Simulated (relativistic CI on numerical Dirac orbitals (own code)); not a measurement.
**Line list: Electric-dipole lines, Rf61+**

These numbers are calculated, not measured: Dirac-Coulomb-Breit CI, KLI orbitals optimised for each configuration, model QED (radiative potential, 1s self-energy scaled to tabulated hydrogen-like ionisation energies), unscaled Slater integrals (own radial code, finite nucleus).

Configuration list (outside the closed core [Ar] 3d10): 4s2 4p6 4d7, 4s2 4p6 4d6 4f, 4s2 4p5 4d8, 4s2 4p5 4d7 4f, 4s 4p6 4d8, 4s 4p6 4d7 4f, 4s2 4p6 4d6 5s, 4s2 4p6 4d5 4f 5s, 4s2 4p6 4d6 5p, 4s2 4p5 4d7 5s, 4s2 4p6 4d6 5f, 4s2 4p6 4d5 5s 5p, 4p6 4d8 4f, 4s2 4p6 4d6 6s, 4s 4p6 4d7 5s, 4p6 4d9, 4p5 4d10, 4p5 4d9 4f, 4s2 4p6 4d5 5s2, 4s2 4p6 4d4 4f 5s2, 4s2 4p5 4d5 4f 5s2, 4s 4p6 4d5 4f 5s2, 4p6 4d8 5s, 4p5 4d9 5s, 4p5 4d8 4f 5s, 4p6 4d7 5s2, 4p6 4d6 4f 5s2, 4p5 4d8 5s2, 4p5 4d7 4f 5s2. Double excitations out of closed p, d and f shells are left out; levels of such configurations are missing from the list, as are those of other unlisted configurations, and high levels can miss mixing partners.

```csv
λ vac (nm),Lower,Upper,A (s⁻¹),gf,Branching (%)
2.4287,4s2 4p6 4d7 4F_9/2 [1],4s2 4p6 4d6 4f 2F°_7/2 [169],2.45e+12,1.73e+00,24.6
2.4636,4s2 4p6 4d7 4F_9/2 [1],4s2 4p6 4d6 4f 2F°_7/2 [157],5.85e+12,4.26e+00,90.0
2.4671,4s2 4p6 4d7 2D_5/2 [3],4s2 4p6 4d6 4f 2P°_3/2 [181],9.23e+12,3.37e+00,78.5
2.4775,4s2 4p6 4d7 2D_5/2 [3],4s2 4p6 4d6 4f 2F°_5/2 [178],8.10e+12,4.47e+00,94.0
2.4876,4s2 4p6 4d7 4F_9/2 [1],4s2 4p6 4d6 4f 4F°_9/2 [148],8.80e+12,8.16e+00,98.7
2.4922,4s2 4p6 4d7 2P_3/2 [2],4s2 4p6 4d6 4f 2P°_3/2 [161],7.83e+12,2.92e+00,85.7
2.4940,4s2 4p6 4d7 4F_9/2 [5],4s2 4p6 4d6 4f 2G°_9/2 [302],3.69e+12,3.44e+00,45.1
2.5004,4s2 4p6 4d7 2D_5/2 [3],4s2 4p6 4d6 4f 2F°_7/2 [169],7.40e+12,5.55e+00,74.2
2.5009,4s2 4p6 4d7 4F_9/2 [5],4s2 4p6 4d6 4f 2G°_7/2 [297],4.01e+12,3.01e+00,56.8
2.5077,4s2 4p6 4d7 2D_3/2 [12],4s2 4p6 4d6 4f 2F°_5/2 [340],8.54e+12,4.83e+00,88.8
2.5091,4s2 4p6 4d7 2P_3/2 [2],4s2 4p6 4d6 4f 2D°_5/2 [155],5.44e+12,3.08e+00,88.9
2.5127,4s2 4p6 4d7 4F_9/2 [1],4s2 4p6 4d6 4f 4G°_11/2 [140],8.35e+12,9.48e+00,99.6
2.5184,4s2 4p6 4d7 4F_7/2 [4],4s2 4p6 4d6 4f 4G°_9/2 [283],5.19e+12,4.94e+00,81.7
2.5191,4s2 4p6 4d7 2F_7/2 [10],4s2 4p6 4d6 4f 2G°_9/2 [316],6.55e+12,6.23e+00,72.9
2.5225,4s2 4p6 4d7 2H_11/2 [9],4s2 4p6 4d6 4f 2I°_13/2 [301],8.59e+12,1.15e+01,100.0
2.5236,4s2 4p6 4d7 2H_11/2 [9],4s2 4p6 4d6 4f 2H°_11/2 [300],6.71e+12,7.68e+00,79.2
2.5239,4s2 4p6 4d7 4P_3/2 [6],4s2 4p6 4d6 4f 2F°_5/2 [294],5.62e+12,3.22e+00,78.1
2.5404,4s2 4p6 4d7 4F_9/2 [5],4s2 4p6 4d6 4f 4G°_11/2 [282],4.88e+12,5.66e+00,90.2
2.5458,4s2 4p6 4d7 2H_9/2 [15],4s2 4p6 4d6 4f 2I°_11/2 [375],7.41e+12,8.64e+00,100.0
2.5469,4s2 4p6 4d7 2G_7/2 [17],4s2 4p6 4d6 4f 2H°_9/2 [376],5.56e+12,5.41e+00,82.9
```

Terms are leading LS components. Brackets give the number of a level in order of energy, since labels repeat. The list gives strong lines, with weight on those to low levels, without lines whose two gauges differ by over a factor of 2.5, among the lowest 400 of 10512 levels, so that lines to higher ones, which can be the strongest, are missing. Levels whose partners in the same complex of configurations lie outside the list can be far off, and so can their lines. Rates are taken at the computed energies, electric ones in the length gauge.

At this charge energies of transitions that change n are usually good to better than 1 %, and those within a shell (Δn = 0) to a few per cent.

LS names give the leading component of a level, which can be under half, so a name can repeat, a term be missing and a line seem to break the LS rules.

The run behind this needed 18 s (wall time) on one thread of Intel Xeon Platinum 8259CL (Skylake/Cascade Lake). The host was shared, so the time is rough.
